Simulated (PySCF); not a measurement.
PySCF was given this input for ethylenediamine with one C–H bond (C2–H7) stretched to 1.25 times its length:
```python
from pyscf import gto, scf

mol = gto.Mole()
mol.atom = '''
    N     1.80389178    0.38626777   -0.22442841
    C     0.55694421    0.17700189    0.49221348
    C    -0.55492179   -0.18446869   -0.49175578
    N    -1.75934788   -0.55072401    0.23450925
    H     2.55231782    0.59994733    0.42532920
    H     1.71475544    1.17096056   -0.86238442
    H     0.15934842    1.27280033    1.23314200
    H     0.69696335   -0.65910161    1.18080159
    H    -0.23414157   -1.04963774   -1.07605929
    H    -0.70278446    0.65914184   -1.18994644
    H    -2.49325710   -0.81799969   -0.41196303
    H    -2.09666295    0.23904307    0.77595401
'''
mol.basis = 'sto-3g'
mol.verbose = 5
mol.build()

mf = scf.RHF(mol)
mf.kernel()
mo_i, mo_e, stable_i, stable_e = mf.stability(internal=True, external=True, return_status=True, nroots=6, tol=1e-6)
print('internally stable:', stable_i, ' externally stable:', stable_e)
if not stable_e:
    umf = mf.to_uhf() if not hasattr(mf, 'xc') else mf.to_uks()
    umf.scf_summary = {}
    umf.kernel(umf.make_rdm1(mo_e, umf.mo_occ))
```

What does this run give for the Mulliken (on the basis functions themselves) charges in atom order, dipole moment, number of basis functions, total energy, nuclear repulsion energy, HOMO energy?


The Mulliken (on the basis functions themselves) charges in atom order is N1 -0.41, C2 0.04, C3 -0.01, N4 -0.41, H5 0.16, H6 0.16, H7 -0.02, H8 0.07, H9 0.07, H10 0.04, H11 0.16, H12 0.15. The dipole moment is 2.13 D and the number of basis functions is 28. The total energy comes out as -186.8763 Eh and the nuclear repulsion energy comes out as 131.3866 Eh. The HOMO energy comes out as -8.35 eV.
